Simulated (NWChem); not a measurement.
System: BH$_{4}$SCl; SMILES of its parts ClB.S

```xyz
7

B      0.9567     0.1633     0.0000
H      1.5778     0.0106    -1.0309
H      1.5778     0.0106     1.0309
Cl    -0.2108     1.5643     0.0000
S     -0.1427    -1.5547     0.0000
H     -1.0366    -1.2781     0.9786
H     -1.0366    -1.2781    -0.9786
```
Atoms are numbered in this order, from 1.

Results from NWChem. All runs use the structure optimised with PBE0/def2-SVP. Total energies compare along this basis series because the functional is fixed.

```json
[
 {"level": "PBE/pcseg-1", "basis functions": "70", "energy (Ha)": "-885.2192", "highest occupied level (eV)": "-6.40", "orbital gap (eV)": "4.77", "dipole (D)": "4.40"},
 {"level": "PBE/aug-pcseg-1", "basis functions": "113", "energy (Ha)": "-885.2250", "highest occupied level (eV)": "-6.41", "orbital gap (eV)": "4.82", "dipole (D)": "4.12"},
 {"level": "PBE/pcseg-2", "basis functions": "154", "energy (Ha)": "-885.3131", "highest occupied level (eV)": "-6.40", "orbital gap (eV)": "4.72", "dipole (D)": "4.22"},
 {"level": "PBE/STO-3G", "basis functions": "27", "energy (Ha)": "-875.5021", "highest occupied level (eV)": "…", "orbital gap (eV)": "…", "dipole (D)": "…"},
 {"level": "PBE/def2-SVP", "basis functions": "70", "energy (Ha)": "-884.9628", "highest occupied level (eV)": "-6.04", "orbital gap (eV)": "4.82", "dipole (D)": "4.31"}
]
```

Task: Fill in the missing entries.

Result: 
- PBE/STO-3G, highest occupied level (eV): -3.70
- PBE/STO-3G, orbital gap (eV): 6.38
- PBE/STO-3G, dipole (D): 5.55
